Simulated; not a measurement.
The numbers below are computed, except where a source is named.
All-electron atom: Bh14+ in [Hg] 5f7 6p5 7p1 (not the ground configuration). Code: a radial shooting solver on a logarithmic mesh with Libxc functionals. Model: scalar-relativistic Kohn-Sham, MS2 meta-GGA, spin-unpolarised, spherical densities, finite nucleus; meta-GGA in the generalised Kohn-Sham scheme; Fermi nuclear charge, rms radius 5.97 fm (estimated from 0.836 A^(1/3) + 0.57 fm).

Radial electron density D(r) = 4 pi r^2 rho(r):

| r (bohr) | D(r) (e/bohr) |
|---|---|
| 0.0007354 | 36.86 |
| 0.0009887 | 50.88 |
| 0.00134 | 69.24 |
| 0.001802 | 90.84 |
| 0.002442 | 115.6 |
| 0.003283 | 139.1 |
| 0.004413 | 157.3 |
| 0.005981 | 164.7 |
| 0.008042 | 158.4 |
| 0.01081 | 144.8 |
| 0.01465 | 141.2 |
| 0.0197 | 164.8 |
| 0.02649 | 205.4 |
| 0.0359 | 219.6 |
| 0.04826 | 189.2 |
| 0.06541 | 178.4 |
| 0.08794 | 214.3 |
| 0.1182 | 196.0 |
| 0.1602 | 144.6 |
| 0.2154 | 165.2 |
| 0.2896 | 133.8 |
| 0.3925 | 69.63 |
| 0.5278 | 62.25 |
| 0.7096 | 42.90 |
| 0.9616 | 21.89 |
| 1.293 | 8.032 |
| 1.752 | 1.818 |
| 2.356 | 0.5910 |
| 3.167 | 0.05582 |
| 4.293 | 0.0005450 |

D(r) has 4 maxima, at r = 0.00603, 0.0334, 0.0960, 0.230 bohr, and minima at 0.0133, 0.0594, 0.165 bohr, inside which lie 1.79, 10.59, 30.17 electrons.

The run behind this needed 0.15 s of wall time on one thread of AMD EPYC 7R43. The host was shared, so the time is rough.
